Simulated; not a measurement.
`BCB(C)C` + `[CH3][Al]([CH3])[NH2]` → `B[NH][Al]([CH3])[CH3]` + `CB(C)C`  (ligand exchange at a B–C bond)

Gas-phase electronic energies from the program, PBE0-D4/def2-TZVP geometries. CCSD(T)/CBS is the MP2 limit (def2-TZVPP, def2-QZVPP) plus CCSD(T) − MP2 in def2-TZVPP, frozen cores. Functionals use def2-TZVPP. B3LYP here is the variant with VWN-RPA as its local correlation; programs differ in this. Each species was taken in one conformer, which may not be the lowest.

`BCB(C)C`:

Z-matrix (Å, degrees):
```
C
B 1 1.585
B 1 1.542 2 105.8
H 1 1.092 2 110.9 3 123.3
H 1 1.097 2 105.2 3 -115.4
C 2 1.565 1 120.5 3 71.9
C 2 1.566 1 119.2 3 -107.7
H 3 1.199 1 120.5 2 -77.9
H 3 1.199 1 121.2 2 98.8
H 6 1.092 2 115.4 1 14.1
H 6 1.094 2 112.1 1 140.2
H 6 1.100 2 107.1 1 -105.0
H 7 1.100 2 106.7 1 -81.0
H 7 1.094 2 113.3 1 34.8
H 7 1.093 2 114.5 1 161.4
```

`[CH3][Al]([CH3])[NH2]`:

Z-matrix (Å, degrees):
```
C
Al 1 1.954
H 1 1.093 2 112.8
H 1 1.095 2 111.0 3 120.7
H 1 1.095 2 111.3 3 -121.1
C 2 1.954 1 123.5 3 176.1
N 2 1.774 1 118.4 3 -3.4
H 6 1.094 2 111.9 1 33.9
H 6 1.095 2 110.8 1 -84.9
H 6 1.093 2 112.4 1 155.4
H 7 1.007 2 125.0 1 0.9
H 7 1.007 2 125.1 1 -179.5
```

`B[NH][Al]([CH3])[CH3]`:

```xyz
14

B    -2.348    0.220   -0.804
N    -1.496   -0.241    0.208
Al    0.312   -0.087    0.220
C     1.260   -0.818    1.761
C     1.178    0.783   -1.289
H    -3.537    0.072   -0.725
H    -1.870    0.770   -1.760
H    -1.955   -0.694    0.987
H     1.905   -0.062    2.221
H     1.921   -1.638    1.458
H     0.594   -1.203    2.537
H     0.847    1.822   -1.388
H     2.266    0.787   -1.194
H     0.923    0.289   -2.232
```

`CB(C)C`:

Z-matrix (Å, degrees):
```
C
B 1 1.569
H 1 1.092 2 115.0
H 1 1.094 2 113.3 3 -126.8
H 1 1.101 2 106.5 3 117.9
C 2 1.568 1 119.6 3 158.5
C 2 1.568 1 120.6 3 -23.6
H 6 1.101 2 105.8 1 -93.9
H 6 1.093 2 114.1 1 150.3
H 6 1.093 2 114.6 1 22.8
H 7 1.101 2 106.3 1 -84.1
H 7 1.093 2 114.2 1 159.4
H 7 1.093 2 114.2 1 32.3
```

(1) Is it downhill or uphill in electronic energy at CCSD(T)/CBS, and by how much? (Best estimate.)

(2) What do these levels give: r2SCAN-D4, B3LYP-D4, r2SCAN, HF/def2-TZVPP, MP2/def2-TZVPP, MP2/CBS(def2)? (Estimate.)

Largest T1 diagnostic among the species: 0.011.

Results:

(1) Computed: Downhill: ΔE = -26.8 kcal/mol.

(2) The calculation gave: r2SCAN-D4 -26.9, B3LYP-D4 -27.8, r2SCAN -26.9, HF/def2-TZVPP -28.7, MP2/def2-TZVPP -27.3, MP2/CBS(def2) -26.7 kcal/mol.

In def2-TZVPP, CCSD(T) changes the Hartree–Fock value by +1.3 kcal/mol (the triples alone add +0.0 kcal/mol) and MP2 changes it by +1.4 kcal/mol.

Wall times of runs on species here (12 to 15 atoms): PBE0-D4/def2-TZVPP single point (4 runs), 1.4 to 3.6 s each; r2SCAN-D4/def2-TZVPP single point (4 runs), 1.9 to 6 s each; B3LYP-D4/def2-TZVPP single point (4 runs), 1.9 to 6 s each; PBE0-D4/def2-TZVP relaxation (4 runs), 8.5 s to 1.7 min each; PBE0-D4/def2-TZVP vibrational analysis (2 runs), 69 s to 1.9 min each; CCSD(T)/def2-TZVPP single point (4 runs), 26 s to 15 min each. They ran on 4 threads of various Arm Neoverse and Intel Xeon processors. The hosts were shared, and the program was a development build.
